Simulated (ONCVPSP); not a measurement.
## Pu (Z = 94): ONCV pseudisation with PBE, fully relativistic reference atom.

| Property | Result |
| --- | --- |
| Element | Pu |
| Generator | ONCVPSP 4.0.1 |
| Type | optimised norm-conserving Vanderbilt (ONCV) |
| Functional | PBE |
| Relativity | fully relativistic |
| Frozen core | [Xe] 4f14 5d10 |
| Valence charge | 16 |
| Reference configuration | 5f6 6s2 6p6 7s2 |
| Partial waves | 6s+7s: rc 2.05 bohr, ncon 4, nbas 7, qcut 7.4 1/bohr, 3 projectors, debl 1.7 Ha; 6p: rc 1.95 bohr, ncon 4, nbas 8, qcut 3.5 1/bohr, 2 projectors, debl 2.9 Ha; d scattering state at 0.12 Ha: rc 1.70 bohr, ncon 4, nbas 7, qcut 6.4 1/bohr, 2 projectors, debl 0.5 Ha; 5f: rc 1.10 bohr, ncon 4, nbas 8, qcut 9.5 1/bohr, local |
| Local potential | the f channel |
| Core correction | Teter function, fcfact 5.25, rcfact 1.1 |

Open shells are filled in proportion to 2j + 1.

Q: Does this generation succeed?

A: No. ONCVPSP 4.0.1 stopped with "ERROR pspot: first pseudo wave function has node, program will stop": the optimised pseudo-wave of the first projector has a node, so the radial equation cannot be inverted for a potential. It happened in the s channel.

Timing: the ONCVPSP run behind this lasted 0.39 s of wall time on one thread (processor not recorded).
